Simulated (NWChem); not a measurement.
```csv
,SMILES,formula,geometry optimised at
A,[Hg],Hg,none
B,[AlH]([F])[OH],AlH2OF,PBE0/def2-SVP
C,[Cl][Sn][Cl],"SnCl2, singlet",PBE-D3(BJ)/def2-SVP
D,[Sn]=[S],"SnS, singlet",PBE0/def2-SVP
```

Q: Rank by static isotropic polarisability, lowest first, as NWChem gives it at B3LYP/def2-SVPD; def2 core potentials past Kr. Flexible species stand in one conformer each, which need not be the lowest.

A: B (29.6 bohr³), A (33.8 bohr³), D (64.7 bohr³), C (71.6 bohr³)
